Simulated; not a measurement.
## A basis-limit estimate, worked out

An elementary step of CH5BCl2O, closed shell (BHCl₂O ([OH][B]([Cl])[Cl]) + CH₄ → CH₃BCl₂ ([CH3][B]([Cl])[Cl]) + H₂O (still joined by a long B–O bond); B–O, H–C broken or loosened, B–C, O–H formed or tightened). “Start” and “end” are the PBE0-D4/def2-TZVP structures reached by relaxing down either side of its saddle point, with the molecules still in contact.

Computed with an electronic-structure code (basis: def2-TZVPP and def2-QZVPP); correlated methods freeze the cores.

Energies in eV:

| quantity | end | start |
| --- | --- | --- |
| Hartree–Fock, triple zeta (X = 3) | -28830.63780 | -28831.99437 |
| Hartree–Fock, quadruple zeta (X = 4) | -28831.49824 | -28832.86703 |
| MP2 correlation, X = 3 | -25.24387 | -24.81752 |
| MP2 correlation, X = 4 | -27.37736 | -26.91760 |
| CCSD(T) correlation, X = 3 | -27.66446 | -27.28810 |

(1) Work out the step energy at the basis limit: extrapolate Hartree–Fock as E(X) = E∞ + A exp(−7.88 √X) and the MP2 correlation as E(X) = E∞ + B X^−2.97 (the exponents that Neese and Valeev fitted for def2-TZVPP and QZVPP), then add CCSD(T) − MP2 in triple zeta.

T1 diagnostic: at most 0.011.

## Answers

(1) Each step is linear, so take the differences first (end − start): Hartree–Fock 1.35657 (X = 3) and 1.36879 (X = 4); MP2 correlation -0.42635 and -0.45976; CCSD(T) correlation -0.37636.
Two points give E∞ = E(4) + w [E(4) − E(3)], with w = 1/(exp(7.88 (2 − √3)) − 1) = 0.1377 for Hartree–Fock and w = 1/((4/3)^2.97 − 1) = 0.7407 for the correlation.
Hartree–Fock: 1.36879 + 0.1377 × 0.01222 = 1.3705 eV.
MP2 correlation: -0.45976 + 0.7407 × (-0.03341) = -0.4845 eV.
CCSD(T) − MP2: -0.37636 − (-0.42635) = 0.0500 eV.
Sum: 1.3705 + (-0.4845) + 0.0500 = 0.9360 eV, or 21.58 kcal/mol. Plain CCSD(T) in triple zeta gives 0.9802 eV, so the larger basis shifts the result by -0.0442 eV.

Labels in which every atom is bracketed show which atoms are joined, not bond orders.

For scale, one of the runs: CCSD(T)/def2-TZVPP, 247 basis functions, launched by `dft run in.yaml --threads 4 --pin off --events-out ev --progress --plain --max-ram 9574MiB`. Hardware: 4 CPU threads of an Intel Xeon, shared host. Wall time 3.2 min; peak host memory 5.1 GiB.
